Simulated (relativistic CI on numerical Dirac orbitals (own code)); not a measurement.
Computed by Dirac-Coulomb-Breit CI, KLI orbitals optimised for each configuration, a model potential for QED, unscaled Slater integrals (own radial code, finite nucleus).

Configurations in the expansion (outside the closed core 1s2): 2s2 2p3, 2s 2p4, 2p5, 2s2 2p2 3s, 2p4 3s, 2s2 2p2 3p, 2p4 3p, 2s2 2p2 3d, 2p4 3d, 2s 2p3 3s, 2s 2p3 3p, 2s 2p3 3d, 2s2 2p2 4s, 2s2 2p2 4p, 2s2 2p2 4d, 2s2 2p2 4f, 2s2 2p 3s2, 2s2 2p 3s 3p, 2s2 2p 3s 3d, 2s2 2p2 5s, 2s2 2p 3p2, 2s2 2p2 5p, 2s 2p3 4s, 2s2 2p2 5d, 2s2 2p2 5f, 2s2 2p2 5g, 2s 2p3 4p, 2s2 2p 3p 3d, 2s 2p3 4d, 2s 2p3 4f, 2s 2p2 3s2, 2s2 2p 3d2, 2s 2p2 3s 3p, 2s 2p2 3s 3d, 2s 2p2 3p2, 2s 2p2 3p 3d. Levels of other configurations are missing.

At this charge energies of transitions that change n are usually good to better than 1 %, and those within a shell (Δn = 0) to a few per cent.

Outline of the computed level scheme of Fr LXXXI. Lowest level of each configuration: 2s2 2p3 2P°_3/2 at 0.0 eV; 2s 2p4 4P_5/2 at 3454.0 eV; 2p5 2P°_3/2 at 7132.3 eV; 2s2 2p2 3s 4P_1/2 at 12126.5 eV; 2s2 2p2 3p 2P°_1/2 at 12264.6 eV; 2s2 2p2 3d 2D_3/2 at 13273.2 eV; 2s 2p3 3s 4P°_5/2 at 15555.8 eV; 2s 2p3 3p 2D_5/2 at 15705.5 eV.

Some strong electric-dipole decays among the lowest 45 levels: 2s2 2p2 3d 2D_5/2 → 2s2 2p3 2P°_3/2 (2.9e+15 s⁻¹); 2s 2p3 3p 2P_1/2 → 2s2 2p3 2P°_3/2 (1.1e+15 s⁻¹); 2s 2p3 3p 2D_5/2 → 2s2 2p3 2P°_3/2 (1.1e+15 s⁻¹); 2s 2p3 3p 2D_3/2 → 2s2 2p3 2P°_3/2 (6.8e+14 s⁻¹); 2s2 2p2 3d 4F_3/2 → 2s2 2p3 2P°_3/2 (5.4e+14 s⁻¹); 2s2 2p2 3s 4P_1/2 → 2s2 2p3 2P°_3/2 (5.4e+14 s⁻¹); 2s2 2p2 3d 2D_3/2 → 2s2 2p3 2P°_3/2 (5.1e+14 s⁻¹); 2s2 2p2 3s 2P_1/2 → 2s2 2p3 4S°_3/2 (4.5e+14 s⁻¹).

LS names give the leading component of a level, which can be under half, so a name can repeat, a term be missing and a line seem to break the LS rules.

Timing: the run behind this needed 2.7 s (wall time) on one thread (processor not recorded).
